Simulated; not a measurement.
A set of 12 reactions (group exchange), with CCSD(T)/CBS values in kJ/mol:

| reaction | ΔE |
| --- | --- |
| `BC=O` + `C[O][AlH][Cl]` → `BC[O][AlH][Cl]` + `C=O` | -6.9 |
| `C[SiH]1[O][Al]1[TeH]` + `OCF` → `OC(F)[TeH]` + `C[SiH]1[O][AlH]1` | 169.6 |
| `C[SiH2][GaH][Cl]` + `[NH2][ZnH]` → `C[SiH2][Zn][NH2]` + `[Cl][GaH2]` | -2.1 |
| `N[SiH2][SnH3]` + `CF` → `FC[SiH2][SnH3]` + NH₃ | 57.6 |
| `BC(O)OC` + `FC([SiH3])SS` → `BSC(F)[SiH3]` + `COC(O)S` | -80.9 |
| `[SiH3]C1=NCO1` + `[SiH3][SbH2]` → `[SiH3][SbH][SiH3]` + `C1=NCO1` | -48.4 |
| `[OH][GeH2][NH][SiH3]` + `[SiH3]C1[SiH2]S1` → `[SiH3]C1([SiH3])[SiH2]S1` + `[NH2][GeH2][OH]` | 42.6 |
| `COC(O)[SeH]` + `[CH2]1[AlH][S]1` → `[CH3][Al]1[CH2][S]1` + `OC(O)[SeH]` | -90.0 |
| `CCBNC` + `CC` → `CCBCC` + CH₃NH₂ | 153.9 |
| `[SH][Cd][Cl]` + `N=C(S)CO` → `[SH][Cd][SH]` + `N=C(Cl)CO` | 32.8 |
| `C=[C](I)[In]([OH])[Cl]` + CH₃SH → `[OH][In]([SH])[Cl]` + `C=C(C)I` | -120.0 |
| `CCCCCCCCCCCC` + `CCCCCO` → `CCCCCCCCCCO` + `CCCCCCC` | -3.3 |

Isolated molecules relaxed with PBE0-D4/def2-TZVP; ΔE leaves out vibrations. CBS: MP2 limit from def2 TZ/QZ plus the TZ coupled-cluster correction, frozen cores. This one scheme is used for every species. Functionals use def2-TZVPP. B3LYP here is the variant with VWN-RPA as its local correlation; programs differ in this. def2 core potentials past Kr. For Cd, Ga, Ge, I, In, Sb, Se, Sn, Te outer-core shells are correlated without core-valence functions, which leaves a few kJ/mol of doubt a bond. Scalar relativity is left out up to krypton. Each species was taken in one conformer, which may not be the lowest. Close contacts that the SMILES don't draw, and that count in the energies: O···B 1.65 Å in `BC(O)OC`.

Q: Give the mean, mean absolute and largest difference (level minus CCSD(T)/CBS, kJ/mol) for: PBE-D4, PBE0-D4, B3LYP-D4, PBE, B3LYP, MP2/def2-TZVPP, SCS-MP2/def2-TZVPP, CCSD/def2-TZVPP, CCSD(T)/def2-TZVPP, HF/def2-QZVPP, MP2/def2-QZVPP, SCS-MP2/def2-QZVPP, HF/CBS(def2), CCSD/CBS(def2). (An estimate is asked.)

A: Computed: 
```csv
level,mean,mean absolute,largest
PBE-D4,-0.7,6.5,19.4
PBE0-D4,-1.3,3.2,8.2
B3LYP-D4,1.0,3.3,-8.7
PBE,-0.8,5.9,17.3
B3LYP,0.9,4.7,12.0
MP2/def2-TZVPP,0.3,2.4,5.6
SCS-MP2/def2-TZVPP,1.4,2.7,5.4
CCSD/def2-TZVPP,0.7,3.0,-7.6
CCSD(T)/def2-TZVPP,1.0,1.9,4.5
HF/def2-QZVPP,0.9,13.3,-31.9
MP2/def2-QZVPP,-0.2,2.4,5.2
SCS-MP2/def2-QZVPP,0.9,1.9,5.9
HF/CBS(def2),0.9,13.3,-31.9
CCSD/CBS(def2),-0.2,2.2,-4.7
```

The largest T1 diagnostic in the set is 0.021, for `BC=O` (customary mark 0.02).

CCSD(T)/CBS is a level of theory with its own doubt, and the functionals carry their triple-zeta basis error, so these figures describe this set and don't rank the functionals.

Wall times of runs on species here (4 to 38 atoms): PBE-D4/def2-TZVPP single point (48 runs), 0.4 to 16 s each on 2 to 11 threads, plus one NVIDIA H100 GPU for 5 of the runs; B3LYP-D4/def2-TZVPP single point (48 runs), 0.5 to 17 s each on 2 to 11 threads, plus one NVIDIA H100 GPU for 5 of the runs; PBE0-D4/def2-TZVP relaxation (48 runs), 2.4 s to 7 min each on 2 to 11 threads, plus one NVIDIA H100 GPU for 5 of the runs; PBE0-D4/def2-TZVP vibrational analysis (32 runs), 4 s to 6.5 min each on 2 to 4 threads, plus one NVIDIA H100 GPU for one of the runs. They ran on various AMD EPYC, Arm Neoverse and Intel Xeon processors (where recorded). Some hosts and some GPUs were shared, so the times are rough. The program was a development build.
